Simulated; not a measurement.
# Worked example: C4H10 + B(SH)3 → C3H8S + B(CH3)(SH)2

Species: C4H10 (isobutane) `CC(C)C`, singlet; B(SH)3, singlet; C3H8S (2-propanethiol) `CC(C)S`, singlet; B(CH3)(SH)2, singlet. The partners trade CH3 for SH: C–CH3 and B–SH bonds give way to C–SH and B–CH3.

Shapes, held fixed at every level: PBE0-D4/def2-TZVP. Flexible molecules stand in one conformer, not always the lowest. Programs: an electronic-structure code. Electronic energies: no zero-point or thermal term.

At CCSD(T)/CBS estimate; 1 Eh = 2625.50 kJ/mol:

| species | energy (Eh) |
| --- | --- |
| C4H10 | -158.243972 |
| B(SH)3 | -1220.010074 |
| C3H8S | -516.754828 |
| B(CH3)(SH)2 | -861.478015 |

Problem. Work out ΔE of the reaction at this level.

Solution. 
1. Products less reactants: (-516.754828) + (-861.478015) − [(-158.243972) + (-1220.010074)] = 0.021203 Eh = +55.7 kJ/mol.

Other levels give +53.3 (wB97M-V/def2-TZVPP) to +59.8 kJ/mol (MP2/def2-TZVPP). No measured value is set beside it here. The CBS estimate extrapolates MP2 from def2-TZVPP and def2-QZVPP and adds CCSD(T) − MP2 in the triple-zeta set, cores frozen.

Cost: 23 of the runs behind this (inputs of 7 to 14 atoms) needed 1.4 s to 1.7 min of wall time each (median 6 s), on 2 to 4 threads of AMD EPYC 7R13 or Intel Xeon 6975P-C (where recorded), plus one NVIDIA H100 GPU for one of the runs. Some hosts and some GPUs were shared with other jobs. The program was a development build.
